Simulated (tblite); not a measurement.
C₅H₁₃OPSi.
Structure used (GFN2-xTB), in Å, numbered top down from 1:
```xyz
21
C5H13OPSi angstrom
C     -2.8123   -0.2545    0.5193
Si    -1.1464   -0.0123   -0.3529
C     -0.2391    1.4955    0.3722
C      1.1693    1.5996   -0.1883
P      2.1786    0.1138    0.1274
O      3.5861    0.2600   -0.2544
C      1.3460   -1.3143   -0.6435
C     -0.0543   -1.5513   -0.1037
H     -2.6967   -0.4172    1.5862
H     -3.4466    0.6140    0.3847
H     -3.3380   -1.1097    0.1102
H     -1.3331    0.2049   -1.8011
H     -0.7824    2.4185    0.1621
H     -0.1802    1.4116    1.4592
H      1.7270    2.4399    0.2399
H      1.1632    1.7388   -1.2745
H      1.9849   -0.1120    1.4958
H      2.0070   -2.1730   -0.4816
H      1.3354   -1.1168   -1.7205
H     -0.4903   -2.4229   -0.5949
H      0.0129   -1.7958    0.9582
```

Level: GFN2-xTB in tblite, geometry and Hessian alike; calculated harmonic values, unscaled, isolated species. Against measured fundamentals such values can be off by several per cent, at times by over 20. Modes of hydrogen on phosphorus and silicon can be 10 to 20 % off. One conformer, not necessarily the lowest.

Harmonic wavenumbers (cm⁻¹): 57.8, 112.8, 148.4, 158.7, 169.3, 202.3, 231.7, 258.8, 319.9, 366.2, 441.0, 610.2, 624.0, 642.1, 657.2, 692.4, 734.9, 746.0, 765.1, 780.3, 805.4, 827.0, 848.6, 864.8, 923.4, 949.3, 1047.4, 1050.0, 1058.8, 1061.4, 1140.1, 1149.6, 1244.7, 1259.9, 1279.6, 1281.5, 1296.2, 1374.8, 1439.6, 1445.2, 1471.4, 1474.7, 1482.2, 1490.4, 2164.6, 2242.1, 2913.6, 2918.1, 2934.0, 2934.5, 2966.0, 2969.2, 2982.2, 2984.3, 3043.3, 3062.3, 3063.2.

A = 2951, B = 908.6, C = 751.2 MHz; mass 148.047 u (most abundant isotopes); point group Cs, symmetry number 1.

Question: What is the zero-point energy?

Answer: ½Σν̃ = 37081 cm⁻¹ = 443.59 kJ/mol.

Question: Entropy at 500 K, 1 bar (ideal gas, RRHO, classical rotation)?

Answer: Translation 181.93, rotation 129.70, vibration 215.62: S = 527.2 J/(mol K).

Question: And Cp and H(500 K) − H(0)?

Answer: Cp = 262.55 J/(mol K), of which vibrations give 229.29 (their classical limit is 57 R = 473.9); H(500 K) − H(0) = 74.58 kJ/mol without the zero-point energy, 57.96 from vibrations.

Question: Blend soft modes into free rotors: weight 1/[1 + (100 cm⁻¹/ν̃)⁴] for the oscillator and the rest for a rotor with moment μB/(μ + B), μ = h/(8π²ν), B = 10⁻⁴⁴ kg m². What vibrational entropy results?

Answer: 206.57 J/(mol K) in place of 215.62, which changes −T·S at 500 K by +4.52 kJ/mol.

Question: What must be added to the electronic energy to get the Gibbs energy at 500 K and 1 bar?

Answer: ZPE + [H(500 K) − H(0)] − T·S = 443.59 + 74.58 − 263.62 = 254.55 kJ/mol.

Hindered rotation and anharmonicity are outside this model. Other conformers, if any are populated, would add a mixing term that is left out.

Time and hardware: the GFN2-xTB harmonic vibrations run behind this (21 atoms in its input) took 1.8 s of wall time on one thread of Arm Neoverse N1. The host was shared with other jobs, which can slow a run.
